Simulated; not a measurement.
Results of a calculation; reference values are marked as such.
Am II, configuration [Rn] 5f7 7s1. Code: a radial shooting solver on a logarithmic mesh with Libxc functionals. Model: non-relativistic Kohn-Sham, exchange-only LDA, spin-unpolarised, spherical densities, point nucleus; relativity is left out, which matters for an element this heavy.

Local quantities along the radius. ELF = 1/(1 + alpha^2) is the electron localisation function; alpha = (tau - tau_W)/tau_unif compares the Pauli kinetic energy density with that of the uniform gas.

r (bohr)     ELF    alpha
0.0006259  0.999  0.02380
0.0007345  0.999  0.02447
0.0008689  0.999  0.02532
0.00102    0.999  0.02631
0.001206   0.999  0.02760
0.001427   0.999  0.02920
0.001674   0.999  0.03111
0.001981   0.999  0.03365
0.002343   0.999  0.03693
0.00275    0.998  0.04100
0.003253   0.998  0.04667
0.003817   0.997  0.05397
0.004515   0.996  0.06459
0.005341   0.994  0.07986
0.006268   0.990   0.1012
0.007415   0.982   0.1352
0.008771   0.965   0.1892
0.01029    0.931   0.2721
0.01218    0.853   0.4145
0.01429    0.716   0.6296
0.0169     0.526   0.9486
0.01999    0.379    1.279
0.02346    0.335    1.409
0.02776    0.393    1.242
0.03257    0.523   0.9559
0.03853    0.653   0.7292
0.04558    0.706   0.6453
0.05349    0.666   0.7076
0.06327    0.535   0.9319
0.07485    0.406    1.210
0.08784    0.403    1.217
0.1039     0.532   0.9388
0.1219     0.652   0.7303
0.1442     0.649   0.7358
0.1706     0.478    1.046
0.2002     0.336    1.406
0.2369     0.433    1.145
0.2802     0.649   0.7359
0.3288     0.724   0.6178
0.389      0.612   0.7960
0.4565     0.339    1.396
0.54       0.276    1.620
0.6387     0.548   0.9080
0.7496     0.694   0.6642
0.8867     0.608   0.8026
1.041      0.420    1.176
1.231      0.333    1.415
1.456      0.434    1.141
1.709      0.573   0.8641
2.021      0.596   0.8232
2.391      0.445    1.118
2.806      0.198    2.012
3.319      0.072    3.588
3.895      0.082    3.339
4.608      0.294    1.549
5.451      0.760   0.5616
6.396      0.952   0.2234
7.566      0.990   0.1001
8.951      0.997  0.05710
10.5       0.998  0.04389
12.43      0.998  0.04446

On this mesh the ELF has minima near r = 0.023, 0.088, 0.20, 0.54, 1.2, 3.3 bohr, which separate the shells, and maxima near 0.046 (0.71), 0.12 (0.65), 0.33 (0.72), 0.75 (0.69), 2.0 (0.60).

The calculation behind this needed 0.22 s (wall time) on one thread (processor not recorded).
